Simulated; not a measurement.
Relaxation of Au(NCMe)Me (C₃H₆AuN) with RKS r2SCAN-D4/def2-SVP.

```sh
$ dft run in.yaml --threads 4 --pin off --events-out ev --progress --plain --max-ram 3916MiB
```

```yaml
crystal:
  periodic: [false, false, false]
  atoms:
    - {symbol: Au, position_ang: [0.012560, 0.011730, -1.346780]}
    - {symbol: N, position_ang: [0.020110, 0.020340, 0.589420]}
    - {symbol: C, position_ang: [0.006700, 0.007860, 1.737680]}
    - {symbol: C, position_ang: [-0.008500, -0.005840, 3.166330]}
    - {symbol: H, position_ang: [-0.548520, 0.866380, 3.534870]}
    - {symbol: H, position_ang: [1.014130, 0.017170, 3.543040]}
    - {symbol: H, position_ang: [-0.502500, -0.911540, 3.518220]}
    - {symbol: C, position_ang: [0.003100, 0.000280, -3.363870]}
    - {symbol: H, position_ang: [-0.999740, -0.015400, -3.788210]}
    - {symbol: H, position_ang: [0.512360, -0.862420, -3.791020]}
    - {symbol: H, position_ang: [0.490300, 0.871440, -3.799690]}
basis:
  gaussian: {orbitals: def2-SVP}
hamiltonian: {xc: r2scan, dispersion: d4}
scf: {lower_state_search: "off"}
output: {orbitals: {seedname: orbitals}}
relax: {f_tol: 0.02, max_steps: 100}
```

Hardware: 4 threads of Arm Neoverse V1 on a shared host. Wall time 7.5 s.

Positions (Å) and forces (eV/Å) at steps 1, 2, 3, 4 of 4:

```xyz
11
step=1 energy=-8387.6510 eV
Au    0.013    0.012   -1.347    0.018    0.013   -1.474
N     0.020    0.020    0.589   -0.004   -0.002   -0.132
C     0.007    0.008    1.738    0.001    0.003    0.975
C    -0.009   -0.006    3.166    0.001    0.000    0.156
H    -0.549    0.866    3.535   -0.167    0.265    0.210
H     1.014    0.017    3.543    0.311    0.006    0.214
H    -0.502   -0.912    3.518   -0.152   -0.278    0.205
C     0.003    0.000   -3.364   -0.008   -0.007   -0.025
H    -1.000   -0.015   -3.788   -0.596   -0.005   -0.042
H     0.512   -0.862   -3.791    0.307   -0.511   -0.040
H     0.490    0.871   -3.800    0.289    0.517   -0.045
11
step=2 energy=-8387.7668 eV
Au    0.016    0.014   -1.398   -0.009   -0.007   -0.685
N     0.019    0.020    0.599   -0.009   -0.010    0.883
C     0.006    0.007    1.762    0.014    0.014   -0.454
C    -0.009   -0.006    3.204   -0.001   -0.002    0.084
H    -0.551    0.870    3.583   -0.047    0.074    0.049
H     1.018    0.017    3.591    0.087    0.002    0.050
H    -0.505   -0.915    3.567   -0.043   -0.078    0.048
C     0.003    0.000   -3.422    0.006    0.003   -0.042
H    -1.023   -0.016   -3.823   -0.104    0.000    0.028
H     0.524   -0.882   -3.826    0.054   -0.089    0.024
H     0.501    0.891   -3.837    0.051    0.091    0.017
11
step=3 energy=-8387.7888 eV
Au    0.012    0.011   -1.431    0.015    0.011   -0.160
N     0.016    0.017    0.615   -0.015   -0.013    0.169
C     0.005    0.006    1.776    0.008    0.008   -0.042
C    -0.008   -0.005    3.223   -0.001   -0.001    0.042
H    -0.551    0.872    3.605    0.003   -0.004   -0.009
H     1.021    0.018    3.612   -0.005    0.000   -0.009
H    -0.505   -0.916    3.590    0.003    0.005   -0.010
C     0.004    0.001   -3.453   -0.008   -0.005    0.005
H    -1.030   -0.015   -3.839    0.017    0.000   -0.002
H     0.529   -0.888   -3.843   -0.009    0.014    0.004
H     0.506    0.899   -3.855   -0.008   -0.014    0.012
11
step=4 energy=-8387.7900 eV
Au    0.013    0.012   -1.440   -0.015   -0.011   -0.018
N     0.014    0.015    0.622    0.000   -0.002   -0.002
C     0.004    0.005    1.782    0.005    0.006    0.006
C    -0.008   -0.005    3.229   -0.002   -0.002    0.013
H    -0.551    0.873    3.610    0.001   -0.001   -0.003
H     1.022    0.019    3.616   -0.002    0.000   -0.003
H    -0.504   -0.916    3.597    0.001    0.002   -0.002
C     0.003    0.001   -3.460    0.010    0.008    0.009
H    -1.029   -0.014   -3.849   -0.003    0.000    0.007
H     0.529   -0.887   -3.850    0.002   -0.002    0.001
H     0.506    0.899   -3.857    0.001    0.002   -0.007
```

In the def2 sets Au takes a core potential; there is no spin–orbit coupling.
